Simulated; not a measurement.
Reactions of CH₆F₂Si₂, SMILES `F[SiH2]C(F)[SiH3]`.

Gas-phase electronic energies from the program, PBE0-D4/def2-TZVP geometries. CCSD(T)/CBS is the MP2 limit (def2-TZVPP, def2-QZVPP) plus CCSD(T) − MP2 in def2-TZVPP, frozen cores. This one scheme is used for every species. Functionals use def2-TZVPP. def2 core potentials past Kr. For Se, Te outer-core shells are correlated without core-valence functions, which leaves a few kJ/mol of doubt a bond. Scalar relativity is left out up to krypton. Each species was taken in one conformer, which may not be the lowest.

```csv
reaction,ωB97X-V (kJ/mol),r2SCAN-D4 (kJ/mol),MP2/CBS(def2) (kJ/mol),B2PLYP (kJ/mol),CCSD(T)/CBS(def2) (kJ/mol)
`F[SiH2]C(F)[SiH3]` + H₂Te → `[SiH3][TeH]` + `FC[SiH2]F`,-68,-71,-80,-72,-73
`F[SiH2]C(F)[SiH3]` + `BS` → `BSC(F)[SiH3]` + `F[SiH3]`,33,32,27,31,31
`F[SiH2]C(F)[SiH3]` + `N=C(N)[SeH]` → `N=C(N)[Se][SiH3]` + `FC[SiH2]F`,-72,-74,-83,-74,-76
`F[SiH2]C(F)[SiH3]` + `COCS` → `COCS[SiH3]` + `FC[SiH2]F`,-68,-70,-76,-69,-70
`F[SiH2]C(F)[SiH3]` + `N=C[O][AlH2]` → `[AlH2][O]/C=N\[SiH3]` + `FC[SiH2]F`,-56,-57,-63,-62,-57
`F[SiH2]C(F)[SiH3]` + `OCF` → `FCOC(F)[SiH3]` + `F[SiH3]`,32,37,42,34,38
`F[SiH2]C(F)[SiH3]` + H₂O → `O[SiH2]F` + `FC[SiH3]`,-122,-122,-122,-130,-120
`F[SiH2]C(F)[SiH3]` + `O[SiH2]S` → `O[SiH2]S[SiH2]F` + `FC[SiH3]`,-78,-82,-86,-79,-80
`F[SiH2]C(F)[SiH3]` + HCl → `F[SiH2]C(F)Cl` + SiH₄,40,39,44,39,44
`F[SiH2]C(F)[SiH3]` + `NBO` → `NBO[SiH2]F` + `FC[SiH3]`,-122,-122,-127,-130,-125
```

Largest T1 diagnostic: 0.015, for `BS`.

Wall-clock times of runs on species here (2 to 13 atoms): PBE0-D4/def2-TZVPP single point (25 runs), 0.2 to 14 s each; wB97X-V/def2-TZVPP single point (25 runs), 0.5 to 26 s each; PBE0-D4/def2-TZVP relaxation (25 runs), 0.65 s to 3.5 min each; PBE0-D4/def2-TZVP vibrational analysis (18 runs), 0.8 s to 2.7 min each. They ran on 2 to 4 threads of various AMD EPYC, Arm Neoverse and Intel Xeon processors (where recorded). Some hosts were shared, so the times are rough. The program was a development build.
